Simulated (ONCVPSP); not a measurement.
**Building the ONCV potential for Md (PBE, fully relativistic).**

- Element: Md (Z = 101)
- Generator: ONCVPSP 4.0.1
- Type: optimised norm-conserving Vanderbilt (ONCV)
- Functional: PBE
- Relativity: fully relativistic
- Frozen core: [Xe] 4f14 5d10
- Valence charge: 23
- Reference configuration: 5f12 6s2 6p6 6d1 7s2
- Partial waves: 6s+7s: rc 1.90 bohr, ncon 4, nbas 9, qcut 6.9 1/bohr, 2 projectors; 6p: rc 3.78 bohr, ncon 4, nbas 8, qcut 4.1 1/bohr, 1 projector; 6d: rc 2.25 bohr, ncon 4, nbas 7, qcut 4.5 1/bohr, 2 projectors, debl 1.8 Ha; 5f: rc 1.00 bohr, ncon 4, nbas 9, qcut 10.6 1/bohr, 2 projectors, debl 3.8 Ha
- Local potential: polynomial inside 0.65 bohr (lpopt 5, dvloc0 -1 Ha)
- Core correction: Teter function, fcfact 6, rcfact 1.2

Open shells are filled in proportion to 2j + 1.

Q: Estimate the cutoffs (Ha) at which the residual kinetic energy of the hardest occupied pseudo-wave falls to 1 and 0.1 mHa per electron.

A: 319 Ha and 364 Ha.

Q: What does a ghost test show?

A: Ghosts flagged at negative energy: s at -1254.0 eV, s at -75.8 eV, p3/2 at -740.3 eV, d5/2 at -300.0 eV, p1/2 at -681.9 eV and 2 more; GHOST(+) flagged for p3/2 at 0.31 eV, p1/2 at 73.6 eV. A true bound ghost makes a file unfit for plane-wave use.

Q: Which valence shell sets the plane-wave cutoff?

A: 5f: 319 Ha for 1 mHa per electron, against 17 Ha for 6s.

Its largest configuration-test error is +13 meV (5f13 6s2 6p6 6d0 7s2). 2 of 4 tests not solved or not reliable.

The ONCVPSP run behind this took 12 s of wall time on one thread (processor not recorded).
